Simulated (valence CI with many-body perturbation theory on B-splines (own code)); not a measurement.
Which ion has this spectrum?

A relativistic CI+MBPT calculation for an atom or ion with 41 electrons gives these levels (cm⁻¹):

```csv
J,Parity,E,g
5/2,even,0,1.27
5/2,even,252258,1.34
7/2,even,296795,1.17
3/2,even,302721,1.15
11/2,even,306277,1.10
9/2,even,323763,1.13
5/2,even,336791,1.13
1/2,even,349997,1.76
7/2,even,352815,1.07
3/2,even,417883,0.80
5/2,even,545014,1.32
7/2,even,578649,1.21
11/2,even,584515,1.09
9/2,even,590079,1.15
```

The energies are calculated, and their last digits are not significant.

Q: Which is it?
A. At44+
B. Rn45+
C. Bi42+
D. Ra47+

A: A. At44+, ground level (4d3/2^4 4d5/2) J=5/2.

Timing: the run behind this took 6.8 min of wall time on one thread of Intel Xeon Platinum 8259CL (Skylake/Cascade Lake). The host was shared, so the time is rough.
